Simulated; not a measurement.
## Ligand exchange: CH2BrF + C2H5FSn → CH2F2 + C2H5BrSn

Species: CH2BrF (bromofluoromethane) `FCBr`, singlet; C2H5FSn `C[CH2][Sn][F]`, singlet; CH2F2 (difluoromethane) `FCF`, singlet; C2H5BrSn `C[CH2][Sn][Br]`, singlet. The partners trade Br for F: C–Br and Sn–F bonds give way to C–F and Sn–Br.

Shapes, held fixed at every level: PBE0-D4/def2-TZVP. Flexible molecules stand in one conformer, not always the lowest. Programs: an electronic-structure code. The zero-point and thermal change to 298 K, harmonic and unscaled (PBE0-D4/def2-TZVP), is +4.5 kJ/mol.

```json
{"level": "HF/def2-SVP", "kind": "Hartree–Fock", "ΔH(298 K) (kJ/mol)": "-94.2", "less CCSD(T)/def2-TZVPP": "-41.9"}
{"level": "PBE-D4/def2-TZVPP", "kind": "GGA", "ΔH(298 K) (kJ/mol)": "-44.9", "less CCSD(T)/def2-TZVPP": "+7.4"}
{"level": "r2SCAN-D4/def2-TZVPP", "kind": "meta-GGA", "ΔH(298 K) (kJ/mol)": "-49.2", "less CCSD(T)/def2-TZVPP": "+3.1"}
{"level": "BHLYP-D4/def2-TZVPP", "kind": "global hybrid", "ΔH(298 K) (kJ/mol)": "-63.8", "less CCSD(T)/def2-TZVPP": "-11.5"}
{"level": "r2SCAN0-D4/def2-TZVPP", "kind": "global hybrid", "ΔH(298 K) (kJ/mol)": "-59.2", "less CCSD(T)/def2-TZVPP": "-6.9"}
{"level": "MP2/def2-SVP", "kind": "perturbation theory", "ΔH(298 K) (kJ/mol)": "-73.0", "less CCSD(T)/def2-TZVPP": "-20.7"}
{"level": "CCSD/def2-TZVPP", "kind": "coupled cluster or CI", "ΔH(298 K) (kJ/mol)": "-55.0", "less CCSD(T)/def2-TZVPP": "-2.7"}
{"level": "CCSD(T)/def2-TZVPP", "kind": "coupled cluster or CI", "ΔH(298 K) (kJ/mol)": "-52.3", "less CCSD(T)/def2-TZVPP": "0.0"}
```

The highest level, CCSD(T)/def2-TZVPP, gives ΔH(298 K) = -52.3 kJ/mol; the levels span -94.2 to -44.9. The column of differences is taken from that level and isn't an error. No measured value is set beside it here. For atoms past krypton def2 sets carry core potentials with scalar relativity. Relativity is left out for Br. Outer-core shells of Br, Sn are correlated, in sets that cover them unevenly.

Time and hardware: 28 timed runs behind this (inputs of 5 to 9 atoms) needed 0.3 s to 1.9 min of wall time each (median 2.4 s), on 2 to 4 threads of Arm Neoverse V1 or Intel Xeon 6975P-C (where recorded). For example: PBE-D4/def2-TZVPP single point (4 runs), 0.5 to 2 s each; r2SCAN-D4/def2-TZVPP single point (4 runs), 0.9 to 4 s each; CCSD(T)/def2-SVP single point (4 runs), 0.3 to 4.7 s each; PBE0-D4/def2-TZVP vibrational analysis (4 runs), 7 to 96 s each. Each time covers all that its run computed. Some hosts were shared, so the times are rough. The program was a development build.
